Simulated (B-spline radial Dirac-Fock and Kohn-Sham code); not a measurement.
# Energy-loss ionisation edge N6 (4f5/2) of Cn

System: the free copernicium atom in the configuration [Rn] 5f14 6d10 7s2 (predicted ground configuration). The computed values come from a B-spline atomic structure program: the first Born approximation with generalised oscillator strengths from a Dirac-Hartree-Slater potential (longitudinal and transverse terms; continuum final states only, so no white lines or fine structure). The edge is taken at 1036.9 eV (orbital energy of the model).

Edge shape dσ/dE in barn per eV:

```tsv
E − edge (eV)	80 kV, 5 mrad	120 kV, 10 mrad	200 kV, 50 mrad
1	0.0403	0.122	0.241
3	0.0497	0.150	0.301
6	0.0598	0.182	0.381
10	0.0694	0.213	0.504
15	0.0785	0.245	0.714
20	0.0864	0.273	0.933
30	0.113	0.359	1.24
40	0.214	0.673	1.85
50	0.524	1.64	3.71
65	1.88	5.92	12.0
80	4.37	13.8	27.6
100	5.39	17.3	34.8
125	4.51	14.7	30.3
150	3.75	12.4	26.2
200	2.81	9.59	21.1
250	2.25	7.89	18.1
300	1.84	6.61	15.8
```

For the first setting the maximum lies 100 eV above the edge, a delayed edge: the centrifugal barrier keeps slow electrons of high angular momentum away from the core. The intensity 300 eV above the edge is 34 % of the maximum.
